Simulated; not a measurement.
**Molecular dynamics of Si₃₆H₁₇Cl**

Input file:

```yaml
accuracy: low
crystal:
  lattice:
    - [11.518769, 0.0, 0.0]
    - [5.759385, 9.975547, 0.0]
    - [0.0, 0.0, 21.868765]
  atoms:
    - { symbol: H, position: [0.1111111, 0.1111111, 0.0457273] }
    - { symbol: H, position: [0.4444444, 0.1111111, 0.0457273] }
    - { symbol: H, position: [0.7777778, 0.1111111, 0.0457273] }
    - { symbol: H, position: [0.1111111, 0.4444444, 0.0457273] }
    - { symbol: H, position: [0.4444444, 0.4444444, 0.0457273] }
    - { symbol: H, position: [0.7777778, 0.4444444, 0.0457273] }
    - { symbol: H, position: [0.1111111, 0.7777778, 0.0457273] }
    - { symbol: H, position: [0.4444444, 0.7777778, 0.0457273] }
    - { symbol: H, position: [0.7777778, 0.7777778, 0.0457273] }
    - { symbol: Si, position: [0.1111111, 0.1111111, 0.1143183] }
    - { symbol: Si, position: [0.4444444, 0.1111111, 0.1143183] }
    - { symbol: Si, position: [0.7777778, 0.1111111, 0.1143183] }
    - { symbol: Si, position: [0.1111111, 0.4444444, 0.1143183] }
    - { symbol: Si, position: [0.4444444, 0.4444444, 0.1143183] }
    - { symbol: Si, position: [0.7777778, 0.4444444, 0.1143183] }
    - { symbol: Si, position: [0.1111111, 0.7777778, 0.1143183] }
    - { symbol: Si, position: [0.4444444, 0.7777778, 0.1143183] }
    - { symbol: Si, position: [0.7777778, 0.7777778, 0.1143183] }
    - { symbol: Si, position: [-0.1111111, 0.2222222, 0.1501572] }
    - { symbol: Si, position: [0.2222222, 0.2222222, 0.1501572] }
    - { symbol: Si, position: [0.5555556, 0.2222222, 0.1501572] }
    - { symbol: Si, position: [-0.1111111, 0.5555556, 0.1501572] }
    - { symbol: Si, position: [0.2222222, 0.5555556, 0.1501572] }
    - { symbol: Si, position: [0.5555556, 0.5555556, 0.1501572] }
    - { symbol: Si, position: [-0.1111111, 0.8888889, 0.1501572] }
    - { symbol: Si, position: [0.2222222, 0.8888889, 0.1501572] }
    - { symbol: Si, position: [0.5555556, 0.8888889, 0.1501572] }
    - { symbol: Si, position: [-0.1111111, 0.2222222, 0.257674] }
    - { symbol: Si, position: [0.2222222, 0.2222222, 0.257674] }
    - { symbol: Si, position: [0.5555556, 0.2222222, 0.257674] }
    - { symbol: Si, position: [-0.1111111, 0.5555556, 0.257674] }
    - { symbol: Si, position: [0.2222222, 0.5555556, 0.257674] }
    - { symbol: Si, position: [0.5555556, 0.5555556, 0.257674] }
    - { symbol: Si, position: [-0.1111111, 0.8888889, 0.257674] }
    - { symbol: Si, position: [0.2222222, 0.8888889, 0.257674] }
    - { symbol: Si, position: [0.5555556, 0.8888889, 0.257674] }
    - { symbol: Si, position: [0.0, 0.0, 0.2935129] }
    - { symbol: Si, position: [0.3333333, 0.0, 0.2935129] }
    - { symbol: Si, position: [0.6666667, 0.0, 0.2935129] }
    - { symbol: Si, position: [0.0, 0.3333333, 0.2935129] }
    - { symbol: Si, position: [0.3333333, 0.3333333, 0.2935129] }
    - { symbol: Si, position: [0.6666667, 0.3333333, 0.2935129] }
    - { symbol: Si, position: [0.0, 0.6666667, 0.2935129] }
    - { symbol: Si, position: [0.3333333, 0.6666667, 0.2935129] }
    - { symbol: Si, position: [0.6666667, 0.6666667, 0.2935129] }
    - { symbol: H, position: [0.6666667, 0.0, 0.3598175] }
    - { symbol: H, position: [0.0, 0.3333333, 0.3598175] }
    - { symbol: H, position: [0.3333333, 0.3333333, 0.3598175] }
    - { symbol: H, position: [0.6666667, 0.3333333, 0.3598175] }
    - { symbol: H, position: [0.0, 0.6666667, 0.3598175] }
    - { symbol: H, position: [0.3333333, 0.6666667, 0.3598175] }
    - { symbol: H, position: [0.6666667, 0.6666667, 0.3598175] }
    - { symbol: Cl, position: [0.3428979, 0.4903581, 0.4983945] }
    - { symbol: H, position: [0.4615575, 0.4139129, 0.5189718] }
basis:
  ecutwfc: 420.0
kpoints:
  mp_grid: { grid: [1, 1, 1] }
hamiltonian:
  xc: pbe
  dispersion: d3bj
  pseudopotentials: { kind: paw, paw: { folder: soft_1 } }
scf:
  occupations: { method: fermi_dirac, width: 0.02 }
  lower_state_search: "off"
md:
  timestep: 0.5
  n_steps: 210
  ensemble: nve
  initial_velocities: zero
  seed: 902064
  initial_site_velocities:
    - { site: 52, velocity: [0.0, 0.0, -0.072753] }
    - { site: 53, velocity: [0.0, 0.0, -0.072753] }
  constraints:
    - { sites: [0, 1, 2, 3, 4, 5, 6, 7, 8, 9, 10, 11, 12, 13, 14, 15, 16, 17] }
```

Command:

```bash
$ dft run input.yaml --threads 2 --pin off --max-ram 5120MiB --backend cpu --events-out ev --progress --plain --runs-dir out
```

It starts from an unrelaxed structure (largest force component 1.22 eV/Å).

Output, in part (step lines):

```
md step     0: t =     0.00 fs  T =  2149.0 K  F+E_penalty+E_count = -24237.90985718 eV  E_kin = 10.000077 eV  conserved = -24227.90977978 eV  (25 SCF iters)
[... lines left out ...]
```

The steps, from the saved trajectory:

```tsv
time (fs)	T (K)	potential energy less start (eV)	conserved less start (meV/atom)
0	2149	0.000	0.00
3.5	2187	-0.178	-0.03
7	2161	-0.054	-0.01
10.5	2183	-0.159	-0.02
14	2178	-0.135	-0.02
17.5	2166	-0.081	-0.02
21	2157	-0.037	-0.02
24.5	2101	0.222	-0.01
28	2089	0.279	-0.03
31.5	2005	0.672	0.00
35	1963	0.861	-0.04
38.5	1828	1.493	-0.02
42	1692	2.126	-0.03
45.5	1511	2.967	-0.02
49	1331	3.808	-0.01
52.5	1228	4.284	-0.03
56	1110	4.834	0.00
59.5	1087	4.939	-0.03
63	1027	5.219	-0.01
66.5	1011	5.294	-0.02
70	989	5.397	-0.02
73.5	941	5.621	-0.02
77	888	5.865	-0.03
80.5	784	6.352	-0.01
84	730	6.603	-0.03
87.5	643	7.008	-0.01
91	606	7.179	-0.02
94.5	544	7.469	-0.02
98	487	7.735	0.00
101.5	569	7.350	-0.03
105	596	7.224	-0.04
```

The run went to its last step. The conserved energy stayed within 0.07 meV per atom of its start (net change -0.036 meV per atom), so the integration is sound. A run of 0.1 ps of so small a system gives no equilibrium averages. Limits of this set-up: coarse k mesh, slab without dipole correction, low accuracy level.

Mean squared displacements from the first frame to the last: H 1.53 Å², Si 0.10 Å², Cl 22.54 Å².

Last frame:

```xyz
54
Lattice="11.5188 0.0000 0.0000 5.7594 9.9755 0.0000 0.0000 0.0000 21.8688" Properties=species:S:1:pos:R:3
H 1.920 1.108 1.000
H 5.759 1.108 1.000
H 9.599 1.108 1.000
H 3.840 4.434 1.000
H 7.679 4.434 1.000
H 11.519 4.434 1.000
H 5.759 7.759 1.000
H 9.599 7.759 1.000
H 13.439 7.759 1.000
Si 1.920 1.108 2.500
Si 5.759 1.108 2.500
Si 9.599 1.108 2.500
Si 3.840 4.434 2.500
Si 7.679 4.434 2.500
Si 11.519 4.434 2.500
Si 5.759 7.759 2.500
Si 9.599 7.759 2.500
Si 13.439 7.759 2.500
Si 0.015 2.220 3.205
Si 3.825 2.208 2.961
Si 7.681 2.204 3.135
Si 1.919 5.548 3.205
Si 5.749 5.551 2.804
Si 9.625 5.547 3.131
Si 3.829 8.852 3.150
Si 7.694 8.869 3.038
Si 11.526 8.856 3.158
Si -0.026 2.259 5.538
Si 3.402 1.948 5.204
Si 7.572 2.100 5.439
Si 1.911 5.493 5.547
Si 5.246 5.400 5.087
Si 9.799 5.685 5.417
Si 3.785 8.866 5.477
Si 7.609 9.181 5.323
Si 11.600 8.802 5.472
Si -0.127 0.051 6.035
Si 3.909 -0.147 5.922
Si 7.671 -0.017 6.241
Si 1.889 3.318 6.269
Si 5.319 3.202 5.751
Si 9.741 3.276 6.182
Si 3.706 6.706 6.282
Si 7.901 7.043 6.071
Si 11.608 6.633 6.256
H 7.670 0.032 7.784
H 2.083 3.219 7.794
H 5.681 3.276 7.260
H 9.917 3.317 7.722
H 3.994 6.544 7.792
H 7.792 6.796 7.588
H 11.467 6.600 7.795
Cl 7.734 4.634 6.257
H 8.245 2.270 6.702
```

Time of the run: 30 min on 2 threads of Arm Neoverse V2 (shared host), peak memory 1.8 GiB.
